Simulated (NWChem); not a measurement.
```tsv
	SMILES	formula	geometry optimised at
A	[Cl][GeH]([Cl])[F]	GeHCl2F	PBE0/def2-SVP
B	[S]=[Cd]	CdS	PBE-D3(BJ)/def2-SVP
C	[Cl][GeH2][Cl]	GeH2Cl2	PBE0/def2-SVP
D	[Cl][GeH]([Cl])[Cl]	GeHCl3	PBE0/def2-SVP
```

Problem. Rank by vertical ionisation energy (ΔSCF), lowest first, as NWChem gives it at B3LYP/def2-SVP; def2 core potentials past Kr.

Solution. B (8.28 eV), C (10.96 eV), D (11.37 eV), A (11.69 eV)
